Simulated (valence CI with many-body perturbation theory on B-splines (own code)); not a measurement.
Results of a calculation; reference values are marked as such.
**From CI to CI+MBPT in Ac XL**

Level of theory: valence CI with perturbative core correlation (CI+MBPT): four valence electrons over a frozen Dirac-Fock core [Kr] 4d10, a basis of 8 s, 8 p, 9 d, 9 f, 6 g, 3 h, 2 i functions for each j, with the one-electron correlation potential Σ1, the two-electron term Σ2, the three-electron term Σ3, Breit, model QED; selected CI, second order for the rest, scaled by the run's own slope (own B-spline code, finite nucleus).

No measured spectrum was set against this ion. As an estimate, large intervals hold to a few tenths of a per cent, small ones and those within an open d or f shell to about a per cent. Core correlation moves these levels by up to 7600 cm⁻¹, and in measured spectra 5 to 20 % of such shifts remained as error; rates that hang on mixing are uncertain with them. Only levels of the ground parity were solved; by the run's estimate the other parity begins above the list, which can be wrong where configurations are misplaced.

Each rung adds one term. CI alone is the Dirac-Coulomb CI over the frozen core; QED comes last and gives the full result, which names the levels. Energies are above (4f5/2^4) J=4 on the same rung, in cm⁻¹.

Levels are named by their leading jj configuration (3d3/2^4 stands for four electrons in 3d with j = 3/2), which in mixed levels can hold well under half, so a name can repeat and another be missing. Letters in brackets count levels of one name in rising energy.

| Level | CI alone | Σ1 | Σ2 | Σ3 | Breit | QED | Full |
| --- | --- | --- | --- | --- | --- | --- | --- |
| (4f5/2^4) J=2 | 45248 | +3.4 | -3460 | +779 | +1374 | -28 | 43918 |
| (4f5/2^3 4f7/2) J=5 [a] | 67518 | +911 | +2040 | +175 | -3530 | +326 | 67439 |
| (4f5/2^3 4f7/2) J=4 [a] | 97342 | +851 | +286 | +204 | -2544 | +282 | 96421 |
| (4f5/2^3 4f7/2) J=6 [a] | 101795 | +1099 | +1824 | +50 | -5690 | +376 | 99454 |
| (4f5/2^3 4f7/2) J=1 [a] | 102495 | +928 | -618 | +908 | -1496 | +310 | 102527 |
| (4f5/2^3 4f7/2) J=7 | 114966 | +1039 | +1063 | -73 | -6604 | +345 | 110737 |
| (4f5/2^3 4f7/2) J=3 [a] | 115429 | +958 | -410 | +632 | -2670 | +313 | 114253 |
| (4f5/2^3 4f7/2) J=2 [a] | 118901 | +954 | -1616 | +644 | -2081 | +309 | 117110 |
| (4f5/2^3 4f7/2) J=8 | 123376 | +1001 | +745 | +81 | -7668 | +327 | 117862 |
| (4f5/2^3 4f7/2) J=3 [b] | 123606 | +971 | -2018 | +899 | -1935 | +313 | 121836 |
| (4f5/2^4) J=0 | 129898 | +244 | -6520 | +822 | +2386 | +14 | 126845 |
| (4f5/2^3 4f7/2) J=2 [b] | 130386 | +1054 | -803 | -457 | -2525 | +342 | 127998 |
| (4f5/2^3 4f7/2) J=5 [b] | 147617 | +1126 | -1236 | +370 | -4373 | +355 | 143859 |
| (4f5/2^2 4f7/2^2) J=6 [a] | 164494 | +1755 | +3221 | -48 | -6884 | +607 | 163145 |
| (4f5/2^3 4f7/2) J=4 [b] | 167654 | +1322 | -2514 | +1400 | -4010 | +417 | 164270 |
| (4f5/2^2 4f7/2^2) J=7 [a] | 180808 | +1919 | +3122 | +187 | -8924 | +661 | 177772 |
| (4f5/2^3 4f7/2) J=1 [b] | 189476 | +1149 | -5013 | +1001 | -708 | +342 | 186247 |
| (4f5/2^2 4f7/2^2) J=8 [a] | 192592 | +1949 | +2731 | +373 | -10308 | +666 | 188003 |
| (4f5/2^3 4f7/2) J=4 [c] | 195187 | +1383 | -3415 | +1066 | -3885 | +423 | 190759 |

The middle columns are the shifts that each term adds.

How does the ionisation energy move along the ladder, and which term matters most?

CI alone 1727.0, + Σ1 1730.8, + Σ2 1741.3, + Σ3 1741.4, + Breit 1740.8, + QED 1740.9 eV. The largest step is Σ2, 10.5 eV. NIST lists 1750 ± 90 eV (theoretical).

The calculation behind this took 3.7 min on one thread of Intel Xeon at 2.3 GHz. The host was shared, so the time is rough.
